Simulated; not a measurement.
Results of a calculation; reference values are marked as such.
Fr80+, configuration [He] 2s2 2p3.

Level of theory: scalar-relativistic Kohn-Sham, PBE, spin-polarised, spherical densities, finite nucleus; open shells are filled with parallel spins first (spin-orbit coupling, left out, can overturn this in heavy ions); Fermi nuclear charge, rms radius 5.6951 fm (a radial shooting solver on a logarithmic mesh with Libxc functionals).

Energy parts (eV):
total: -362155.19
kinetic: 446479.74
electron-nucleus: -820046.51
Hartree: 14888.47
exchange-correlation: -3476.90

Orbitals (lengths in bohr, moments of r in powers of bohr; <r^-3> diverges for s and p1/2):
| orbital | occ. | eigenvalue (eV) | <r^-3> | <r> | <1/r> |
|---|---|---|---|---|---|
| 1s up | 1 | -110764.3 | - | 0.01478 | 111.5 |
| 1s down | 1 | -110700.1 | - | 0.01477 | 111.5 |
| 2s up | 1 | -27027.88 | - | 0.06061 | 27.00 |
| 2s down | 1 | -26912.11 | - | 0.06072 | 26.93 |
| 2p up | 3 | -24283.06 | 40340 | 0.05520 | 23.18 |
| 2p down | 0 | -24152.50 | 40220 | 0.05533 | 23.14 |

The highest occupied level is 2p up at -24283 eV. Summed over all electrons, <r^2> = 0.02046 bohr^2, which gives a Langevin (diamagnetic) susceptibility term of -0.0162 x 10^-6 cm^3/mol. The density falls to 0.001 e/bohr^3 at r = 0.26 bohr. For comparison, the ionisation energy in NIST's Atomic Spectra Database is 23570 eV (theoretical). In exact Kohn-Sham theory the highest level is minus the ionisation energy, but local and semilocal functionals leave it too shallow, through self-interaction and a potential that decays too fast; potentials with the right tail come closer. Spin moment in Bohr magnetons: 3.

Timing: the calculation behind this took 0.07 s (wall time) on one thread (processor not recorded).
